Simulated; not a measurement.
Task: The uranium ion U5+ is in [Rn] 5f(5/2: 1, 7/2: 0). All-electron calculation, Dirac Kohn-Sham, relativistic LDA (MacDonald-Vosko exchange, VWN5 correlation), spin-unpolarised, spherical densities, finite nucleus; Fermi nuclear charge, rms radius of each element as measured or else 0.836 A^(1/3) + 0.57 fm. Program: a radial shooting solver on a logarithmic mesh with Libxc functionals. Sub-shells are occupied by j as written (lower j first in brackets). One electron is removed from 6p3/2, 5f5/2, 6p1/2, 6s1/2 in turn, with full relaxation. Which removal costs least, and what does each cost?

Result: 5f5/2 64.151 eV; 6p3/2 75.324 eV; 6p1/2 86.584 eV; 6s1/2 105.89 eV. The 5f5/2 electron leaves first.

Timing: 5 timed runs behind this took 0.18 to 0.19 s of wall time each (median 0.19 s), on one thread (processor not recorded).
